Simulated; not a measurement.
Born–Oppenheimer molecular dynamics of BClFH2NOSi (8 atoms, charge 0, multiplicity 1). It starts from a relaxed structure.

Theory: UHF/STO-3G.

| Quantity | Value |
| --- | --- |
| ensemble | NVT, Langevin thermostat |
| time step | 2 fs |
| steps asked | 40 |
| set temperature | 100 K |
| friction | 0.005 /fs |
| seed | 574524 |

Frames 4 fs apart, positions in Å, forces in eV/Å.

Velocities at 0 fs (Å/ps):

```
N -1.71 -1.29 2.52
Si 1.36 -1.67 -3.06
Cl 0.59 -1.85 0.58
O -1.98 1.73 0.18
B 1.10 2.92 0.91
F -1.58 3.30 1.46
H -3.96 5.26 -11.26
H 18.68 3.16 0.95
```

```xyz
8
Properties=species:S:1:pos:R:3:forces:R:3 time_fs=0 energy_less_start_eV=0.000 T=88
N -0.733 -1.342 0.089 0.00 -0.01 0.00
Si 0.263 0.039 0.273 0.00 0.00 0.00
Cl 2.158 -0.542 0.961 0.00 0.00 0.00
O 0.486 0.853 -1.234 0.00 0.00 0.00
B -0.038 1.731 -0.380 0.00 0.00 -0.01
F -0.394 2.973 -0.403 0.00 0.00 0.00
H -1.361 -1.563 0.861 0.00 0.00 0.00
H -0.288 -2.205 -0.223 0.00 0.00 0.00
8
Properties=species:S:1:pos:R:3:forces:R:3 time_fs=4 energy_less_start_eV=0.031 T=58
N -0.734 -1.346 0.095 -0.16 0.39 0.23
Si 0.269 0.032 0.262 -0.26 0.60 0.34
Cl 2.160 -0.550 0.965 -0.05 -0.01 -0.07
O 0.478 0.860 -1.232 0.14 -0.01 -0.37
B -0.033 1.741 -0.376 -0.12 -0.10 0.30
F -0.401 2.986 -0.398 0.12 -0.27 -0.03
H -1.398 -1.561 0.854 0.58 -0.04 -0.49
H -0.235 -2.177 -0.207 -0.25 -0.56 0.10
8
Properties=species:S:1:pos:R:3:forces:R:3 time_fs=8 energy_less_start_eV=0.044 T=45
N -0.733 -1.346 0.099 1.27 -0.58 -1.19
Si 0.274 0.029 0.255 -0.28 0.86 0.43
Cl 2.163 -0.557 0.967 -0.09 0.01 -0.13
O 0.473 0.868 -1.233 0.17 -0.02 -0.38
B -0.029 1.750 -0.368 -0.23 -0.06 0.34
F -0.407 2.997 -0.392 0.24 -0.59 -0.01
H -1.385 -1.575 0.825 -0.56 -0.04 0.81
H -0.232 -2.206 -0.174 -0.53 0.42 0.14
8
Properties=species:S:1:pos:R:3:forces:R:3 time_fs=12 energy_less_start_eV=0.054 T=37
N -0.724 -1.346 0.098 -1.13 -0.28 0.84
Si 0.276 0.030 0.251 -0.06 0.92 0.32
Cl 2.165 -0.563 0.967 -0.13 0.05 -0.17
O 0.468 0.879 -1.237 0.11 0.06 -0.07
B -0.025 1.759 -0.359 -0.22 -0.22 0.10
F -0.411 3.005 -0.387 0.29 -0.66 0.04
H -1.402 -1.579 0.850 0.72 0.68 -0.68
H -0.271 -2.216 -0.140 0.43 -0.54 -0.39
8
Properties=species:S:1:pos:R:3:forces:R:3 time_fs=16 energy_less_start_eV=0.039 T=54
N -0.721 -1.351 0.097 0.99 -0.16 -1.00
Si 0.278 0.037 0.248 -0.01 0.43 0.10
Cl 2.164 -0.570 0.966 -0.15 0.11 -0.19
O 0.462 0.891 -1.241 0.13 0.07 0.14
B -0.021 1.767 -0.351 -0.21 -0.37 -0.10
F -0.414 3.007 -0.382 0.23 -0.43 0.09
H -1.378 -1.510 0.835 -0.74 -0.22 0.82
H -0.273 -2.245 -0.149 -0.24 0.57 0.14
8
Properties=species:S:1:pos:R:3:forces:R:3 time_fs=20 energy_less_start_eV=0.060 T=38
N -0.712 -1.354 0.091 -0.67 1.32 0.69
Si 0.282 0.048 0.244 0.04 -0.16 -0.01
Cl 2.163 -0.576 0.965 -0.14 0.17 -0.21
O 0.456 0.903 -1.244 0.21 -0.01 0.18
B -0.018 1.772 -0.345 -0.21 -0.42 -0.20
F -0.414 3.005 -0.378 0.12 -0.07 0.13
H -1.395 -1.452 0.863 0.61 -0.49 -0.77
H -0.285 -2.238 -0.163 0.04 -0.34 0.19
8
Properties=species:S:1:pos:R:3:forces:R:3 time_fs=24 energy_less_start_eV=0.043 T=51
N -0.707 -1.345 0.089 0.16 0.75 -0.23
Si 0.287 0.058 0.241 0.05 -0.52 0.03
Cl 2.162 -0.581 0.964 -0.12 0.21 -0.22
O 0.455 0.916 -1.248 0.33 -0.30 0.05
B -0.019 1.773 -0.345 -0.26 -0.20 -0.10
F -0.412 3.002 -0.372 0.02 0.20 0.15
H -1.375 -1.463 0.840 -0.32 -0.29 0.25
H -0.299 -2.247 -0.153 0.14 0.14 0.06
8
Properties=species:S:1:pos:R:3:forces:R:3 time_fs=28 energy_less_start_eV=0.049 T=53
N -0.702 -1.325 0.084 -0.45 -0.62 0.18
Si 0.291 0.065 0.239 0.17 -0.46 0.12
Cl 2.162 -0.586 0.961 -0.12 0.23 -0.22
O 0.460 0.928 -1.252 0.34 -0.55 0.06
B -0.025 1.770 -0.346 -0.21 0.02 -0.02
F -0.408 2.999 -0.365 -0.08 0.40 0.14
H -1.377 -1.507 0.831 0.04 0.40 -0.08
H -0.298 -2.243 -0.139 0.29 0.59 -0.18
8
Properties=species:S:1:pos:R:3:forces:R:3 time_fs=32 energy_less_start_eV=0.036 T=56
N -0.699 -1.310 0.080 -0.83 0.09 0.43
Si 0.296 0.069 0.238 0.13 0.00 0.08
Cl 2.162 -0.589 0.957 -0.09 0.22 -0.20
O 0.469 0.934 -1.256 0.26 -0.60 0.18
B -0.035 1.769 -0.350 0.02 -0.17 0.00
F -0.406 2.997 -0.358 -0.19 0.62 0.11
H -1.390 -1.502 0.818 0.37 0.31 -0.35
H -0.255 -2.186 -0.153 0.33 -0.47 -0.25
8
Properties=species:S:1:pos:R:3:forces:R:3 time_fs=36 energy_less_start_eV=0.060 T=36
N -0.703 -1.296 0.078 1.22 -0.41 -1.20
Si 0.301 0.071 0.239 0.01 0.42 -0.03
Cl 2.163 -0.593 0.954 -0.04 0.20 -0.18
O 0.478 0.938 -1.258 0.10 -0.46 0.38
B -0.043 1.769 -0.354 0.23 -0.25 -0.06
F -0.404 3.002 -0.350 -0.19 0.51 0.07
H -1.391 -1.463 0.789 -0.46 -0.44 0.58
H -0.196 -2.157 -0.190 -0.87 0.43 0.43
8
Properties=species:S:1:pos:R:3:forces:R:3 time_fs=40 energy_less_start_eV=0.046 T=47
N -0.700 -1.284 0.069 -0.90 0.33 0.48
Si 0.305 0.075 0.239 0.04 0.39 0.00
Cl 2.163 -0.596 0.950 0.00 0.19 -0.13
O 0.489 0.938 -1.256 -0.03 -0.24 0.44
B -0.049 1.768 -0.356 0.26 0.16 -0.13
F -0.406 3.011 -0.343 -0.07 0.01 0.01
H -1.408 -1.466 0.797 0.64 0.03 -0.58
H -0.226 -2.134 -0.187 0.05 -0.88 -0.10
8
Properties=species:S:1:pos:R:3:forces:R:3 time_fs=44 energy_less_start_eV=0.047 T=46
N -0.699 -1.275 0.061 0.49 -0.97 -0.83
Si 0.310 0.083 0.235 0.05 -0.20 0.20
Cl 2.162 -0.597 0.947 0.05 0.21 -0.10
O 0.501 0.938 -1.251 -0.06 0.01 0.20
B -0.050 1.769 -0.359 0.11 0.81 -0.09
F -0.409 3.021 -0.334 0.11 -0.57 -0.07
H -1.376 -1.472 0.773 -0.75 0.16 0.79
H -0.274 -2.178 -0.184 0.00 0.56 -0.10
```

Of the whole run (80 fs, mean temperature of the second half 49 K): The mean temperature of the second half is 51 % below the set value. A step of 2 fs is long for free X–H stretches (periods near 10 fs) and can bias their spread and the temperature. A run of 0.08 ps of so small a system gives no equilibrium averages. Limits of this set-up: minimal basis.

Time of the run: 74 s on 1 thread of Intel(R) Xeon(R) Platinum 8259CL CPU @ 2.50GHz (Skylake/Cascade Lake), on a shared host, peak memory 0.13 GiB.
